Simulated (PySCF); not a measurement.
Pu⁹³⁺: ionisation energy

Pu⁹³⁺ 1s1 (2S) → Pu⁹⁴⁺ (bare nucleus), as a difference of total energies. All numbers are calculated (PySCF 2.14, scalar relativity by spin-free X2C-1e, in an uncontracted even-tempered set (16 s from 350 bohr⁻², ratio 2.2; 7 p from 530 bohr⁻², ratio 2.4; 4 d from 1600 bohr⁻², ratio 2.4; 3 f from 2400 bohr⁻², ratio 2.4; 3 g from 3600 bohr⁻², ratio 2.4)). The calculations carry no spin-orbit coupling.

```csv
method,ionisation energy (eV)
UHF,138934.9
LDA,138805.8
PBE,138967.9
PBE0,138959.6
r2SCAN,138962.5
BLYP,138980.2
PBEsol,138909.4
```

For one electron Hartree-Fock is exact for this Hamiltonian up to the basis; QED and nuclear recoil make up the gap, and the density functionals add self-interaction.

For comparison: 138640.2 ± 2.5 eV (theoretical estimate listed by NIST; NIST Atomic Spectra Database, ionization energies).
